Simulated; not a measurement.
Reaction (substitution at a C–F bond): `B[SiH2]CF` + HBr → `B[SiH2]CBr` + H–F

Isolated molecules relaxed with PBE0-D4/def2-TZVP; ΔE leaves out vibrations. CCSD(T)/CBS adds triple-zeta CCSD(T) − MP2 to the extrapolated MP2 energy (def2 sets, frozen cores). This one scheme is used for every species. Functionals use def2-TZVPP. B3LYP here is the variant with VWN-RPA as its local correlation; programs differ in this. For Br outer-core shells are correlated without core-valence functions, which leaves a few kJ/mol of doubt a bond. Scalar relativity is left out up to krypton. Each species was taken in one conformer, which may not be the lowest.

| level | ΔE (eV) |
| --- | --- |
| ωB97M-V | -0.47 |
| B2PLYP | -0.48 |
| r2SCAN | -0.44 |
| PBE0 | -0.47 |
| B3LYP | -0.37 |
| HF/def2-TZVPP | -0.35 |
| CCSD/def2-TZVPP | -0.53 |
| MP2/CBS(def2) | -0.74 |

(1) What does CCSD(T)/CBS give? (An estimate is asked.)

Largest T1 diagnostic among the species: 0.012.

Results:

(1) The program gave: -0.61 eV. The listed levels differ from it by 0.14, 0.13, 0.17, 0.14, 0.24, 0.26, 0.08, -0.13 eV.

The D4 term adds −0.08 eV with B3LYP and −0.04 eV with PBE0; it sums over pairs of atoms, weighted by their polarisabilities, and B3LYP, whose exchange is more repulsive, gets the larger term. In def2-TZVPP, CCSD(T) changes the Hartree–Fock value by −0.21 eV (the triples alone add −0.03 eV) and MP2 changes it by −0.35 eV.

CCSD(T)/CBS has its own doubt, a few kJ/mol and more with outer-core shells, so smaller differences from it don't rank the levels.

Wall-clock times of runs on species here (2 to 10 atoms): B97M-V/def2-TZVPP single point (3 runs), 0.45 to 12 s each on 2 threads; PBE0-D4/def2-TZVP vibrational analysis (3 runs), 1.2 s to 1.9 min each on 2 threads; wB97M-V/def2-TZVPP single point (4 runs), 0.55 to 12 s each on 2 to 4 threads; CCSD(T)/def2-TZVPP single point (4 runs), 0.25 s to 2.3 min each on 2 to 4 threads. They ran on AMD EPYC 7R13 or Arm Neoverse V2 (where recorded). Some hosts were shared, and the program was a development build.
